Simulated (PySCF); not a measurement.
Isomers of C6H12O3, from PySCF, PBE0-D3(BJ)/def2-SVP geometry optimisation, gas phase. One conformer each, no zero-point energy, no frequencies.

Problem. Which is lower in electronic energy at this level?
A. `[CH3:1][CH2:2][CH2:3][O:4][C:5](=[O:6])[C@H:7]([CH3:8])[OH:9]` with C1–C2–C3–O4 177°, C2–C3–O4–C5 84°, C3–O4–C5–O6 0°, O4–C5–C7–C8 -56°, C5–C7–O9–H -3°: A = 4056, B = 751.1, C = 679.6 MHz, dipole 3.05 D
B. `[CH3:1][CH2:2][O:3][CH2:4][CH2:5][O:6][C:7]([CH3:8])=[O:9]` with C1–C2–O3–C4 83°, C2–O3–C4–C5 92°, O3–C4–C5–O6 -175°, C4–C5–O6–C7 -84°, C5–O6–C7–C8 179°: A = 4702, B = 609.9, C = 591.7 MHz, dipole 2.88 D

Solution. A. That is `CCCOC(=O)[C@H](C)O` (propyl lactate), 13.1 kcal/mol below the other.

| SMILES | mapped SMILES | E (Eh) | relative (kcal/mol) | relative (kJ/mol) | dipole (D) |
| --- | --- | --- | --- | --- | --- |
| CCCOC(=O)[C@H](C)O | [CH3:1][CH2:2][CH2:3][O:4][C:5](=[O:6])[C@H:7]([CH3:8])[OH:9] | -460.70595 | 0.0 | 0.0 | 3.05 |
| CCOCCOC(C)=O | [CH3:1][CH2:2][O:3][CH2:4][CH2:5][O:6][C:7]([CH3:8])=[O:9] | -460.68505 | 13.1 | 54.9 | 2.88 |

As drawn, the lower has an O–H bond, which the higher lacks.

Of two timed runs behind this (PBE0-D3(BJ)/def2-SVP geometry optimisation; inputs of 21 atoms), the shorter took 3.4 min of wall time and the longer 4.9 min, on one thread of Arm Neoverse N1 (where recorded). Some hosts were shared, so the times are rough.
